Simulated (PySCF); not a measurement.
Diatomics of F with the alkali metals

PBE with triple-zeta basis sets in PySCF, for the lowest determinant that a PBE0 search found; no spin–orbit coupling. De refers to high-spin ground-configuration atoms. A positive dipole means M(−)F(+).

```csv
M,basis,state (unpaired electrons),Re (Å),ωe (cm⁻¹),De (eV),μ (D)
Li,x2c-TZVPPall,singlet (closed shell),1.577,898,5.92,-6.03
Na,x2c-TZVPPall,singlet (closed shell),1.940,520,4.87,-7.56
K,x2c-TZVPPall,singlet (closed shell),2.198,415,5.04,-8.22
Rb,def2-TZVPP,singlet (closed shell),2.347,358,4.92,-8.61
Cs,def2-TZVPP,singlet (closed shell),2.364,356,5.33,-7.35
Fr,cc-pVTZ-X2C/cc-pVTZ-DK,singlet (closed shell),2.397,355,5.29,-7.02
```

The shortest bond is that of LiF (1.577 Å), the longest that of FrF (2.397 Å).

The rows differ in basis set, which adds steps of its own.

Down a group the atoms grow and get heavier, so bonds lengthen and wavenumbers fall; this series shows no clear exception.

These are scalar-relativistic numbers at best; spin–orbit coupling would shift them, the dissociation energy most.
